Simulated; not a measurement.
Ionisation ladder of seaborgium, from Sg I to Sg XV. Each ion is in the ground configuration listed by NIST, and IE = E(next ion) - E(this ion). Calculated with a radial shooting solver on a logarithmic mesh with Libxc functionals: Dirac Kohn-Sham, BLYP, spin-unpolarised, spherical densities, finite nucleus; open shells fill j = l - 1/2 first; Fermi nuclear charge, rms radius 5.97 fm (estimated from 0.836 A^(1/3) + 0.57 fm).

| species | configuration | IE, Delta-SCF (eV) | -e(HOMO) (eV) | HOMO | IE, NIST (eV) | kind | error (eV) |
|---|---|---|---|---|---|---|---|
| Sg I | [Rn] 5f14 6d4 7s2 | 7.932 | 3.868 | 6d3/2 | 7.8 | semi-emp. | +0.132 |
| Sg II | [Rn] 5f14 6d3 7s2 | 17.611 | 12.270 | 6d3/2 | 17.1 | semi-emp. | +0.511 |
| Sg III | [Rn] 5f14 6d3 7s1 | 25.516 | 20.667 | 6d3/2 | 25.8 | semi-emp. | -0.284 |
| Sg IV | [Rn] 5f14 6d3 | 35.320 | 29.732 | 6d3/2 | 35.5 | semi-emp. | -0.180 |
| Sg V | [Rn] 5f14 6d2 | 47.039 | 41.050 | 6d3/2 | 47.2 | semi-emp. | -0.161 |
| Sg VI | [Rn] 5f14 6d1 | 59.483 | 53.149 | 6d3/2 | 59.3 | semi-emp. | +0.183 |
| Sg VII | [Rn] 5f14 | 107.01 | 96.265 | 5f7/2 | 109 | theory | -2.0 |
| Sg VIII | [Rn] 5f13 | 129.15 | 117.92 | 5f7/2 | 122 | theory | +7.1 |
| Sg IX | [Rn] 5f12 | 152.21 | 137.38 | 6p3/2 | 152 | theory | +0.2 |
| Sg X | [Rn] 5f11 | 176.12 | 156.39 | 6p3/2 | 170 | theory | +6.1 |
| Sg XI | [Rn] 5f10 | 200.84 | 175.99 | 6p3/2 | 200 | theory | +0.8 |
| Sg XII | [Rn] 5f9 | 226.33 | 196.15 | 6p3/2 | 224 | theory | +2.3 |
| Sg XIII | [Rn] 5f8 | 252.54 | 216.84 | 6p3/2 | 251 | theory | +1.5 |
| Sg XIV | [Rn] 5f7 | 279.46 | 238.05 | 6p3/2 | 285 | theory | -5.5 |
| Sg XV | [Rn] 5f6 | 312.20 | 259.76 | 6p3/2 | 306 | theory | +6.2 |

Reference values: NIST Atomic Spectra Database (exp. = measured, semi-emp. = semi-empirical, theory = theoretical value adopted there). The ionisation energy per charge of the ion left behind rises most, in proportion, at Sg VII ([Rn] 5f14), from 9.914 to 15.287 eV. Against the entries that are not theoretical the mean signed error is +0.5 % and the largest +3.0 %. Spin polarisation and multiplet splitting are left out, so open shells lie too high by an amount that depends on their filling.

Beside tabulated values, note that spin-unpolarised runs miss the spin-polarisation part of the exchange energy of open shells.

Run times: 16 timed runs behind this needed 0.17 to 0.2 s of wall time each (median 0.18 s), on one thread (processor not recorded).
